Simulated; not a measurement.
Reaction (substitution at a C–Al bond): `[CH3][AlH][CH2]F` + `N=CO` → `O/C=N/CF` + `[CH3][AlH2]`

Isolated molecules relaxed with PBE0-D4/def2-TZVP; ΔE leaves out vibrations. CBS: MP2 limit from def2 TZ/QZ plus the TZ coupled-cluster correction, frozen cores. This one scheme is used for every species. Functionals use def2-TZVPP. B3LYP here is the variant with VWN-RPA as its local correlation; programs differ in this. One conformer a species, not always the lowest.

(1) Is it downhill or uphill in electronic energy at CCSD(T)/CBS, and by how much? (Estimate.)

(2) What do these levels give: B97M-V, B3LYP-D4, r2SCANh-D4, CAM-B3LYP-D4, r2SCAN, BHLYP, MP2/def2-SVP, CCSD/def2-SVP, SCS-MP2/def2-TZVPP, CCSD/def2-TZVPP, CCSD(T)/def2-TZVPP, HF/CBS(def2)? (Best estimate.)

Largest T1 diagnostic among the species: 0.014.

## Answers

(1) Computed: Uphill: ΔE = +2.8 kcal/mol.

(2) The program gave: B97M-V 0.0, B3LYP-D4 2.2, r2SCANh-D4 1.7, CAM-B3LYP-D4 1.4, r2SCAN 1.9, BHLYP 1.3, MP2/def2-SVP -2.9, CCSD/def2-SVP -2.7, SCS-MP2/def2-TZVPP 1.5, CCSD/def2-TZVPP 1.8, CCSD(T)/def2-TZVPP 1.7, HF/CBS(def2) 0.0 kcal/mol.

Leaving LDA and LC-ωPBE aside and taking each functional with its dispersion term where it has one, the values, not all of them listed here, spread over 2.7 kcal/mol, from B97M-V to BLYP-D4. LDA lies −3.0 kcal/mol from PBE without D4. From BLYP to BHLYP (50 % exact exchange), in def2-TZVPP and without D4, ΔE moves by −1.9 kcal/mol.

Wall-clock times of runs on species here (6 to 10 atoms): BLYP-D4/def2-TZVPP single point (4 runs), 0.75 to 2.5 s each; CAM-B3LYP-D4/def2-TZVPP single point (4 runs), 1 to 3.6 s each; B97M-V/def2-TZVPP single point (4 runs), 3.3 to 12 s each; PBE0-D4/def2-TZVP vibrational analysis (4 runs), 23 s to 2.3 min each. They ran on 2 threads of Arm Neoverse V1 or Arm Neoverse V2 (where recorded). Some hosts were shared, and the program was a development build.
